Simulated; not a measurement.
Consider the substitution at a C–Si bond: `C[SiH](Cl)I` + `[OH][GeH2][OH]` → `C[O][GeH2][OH]` + `Cl[SiH2]I`.

Calculated with an electronic-structure code (gas phase, PBE0-D4/def2-TZVP geometries, no zero-point term in ΔE). CBS: MP2 limit from def2 TZ/QZ plus the TZ coupled-cluster correction, frozen cores. Functionals use def2-TZVPP. HSE06 is defined as in plane-wave codes. Elements past krypton have def2 core potentials. For Ge, I outer-core shells are correlated without core-valence functions, which leaves a few kJ/mol of doubt a bond. Scalar relativity is left out up to krypton. Each species was taken in one conformer, which may not be the lowest.

```tsv
level	ΔE (kcal/mol)
r2SCAN	27.3
HSE06	26.7
```

(1) What does CCSD(T)/CBS give? (An estimate is asked.)

Largest T1 diagnostic among the species: 0.012.

Results:

(1) The calculation gave: +27.6 kcal/mol. The listed levels differ from it by -0.3, -0.9 kcal/mol.

The D4 term adds +0.9 kcal/mol with B3LYP and +0.5 kcal/mol with PBE0; it sums over pairs of atoms, weighted by their polarisabilities, and B3LYP, whose exchange is more repulsive, gets the larger term. At CCSD(T), def2-SVP lies −5.6 kcal/mol from the extrapolated value and def2-TZVPP −1.0 kcal/mol.

B3LYP here is the variant with VWN-RPA as its local correlation; programs differ in this.

CCSD(T)/CBS has its own doubt, a few kJ/mol and more with outer-core shells, so smaller differences from it don't rank the levels.

Wall-clock times of runs on species here (5 to 10 atoms): PBE0-D4/def2-TZVPP single point (4 runs), 0.8 to 2.9 s each; CCSD(T)/def2-SVP single point (4 runs), 0.85 to 3.7 s each; CCSD(T)/def2-TZVPP single point (4 runs), 8.5 s to 1.8 min each; PBE0-D4/def2-TZVP vibrational analysis (4 runs), 22 to 91 s each. They ran on 2 to 4 threads of Arm Neoverse V2 (where recorded). Some hosts were shared, so the times are rough. The program was a development build.
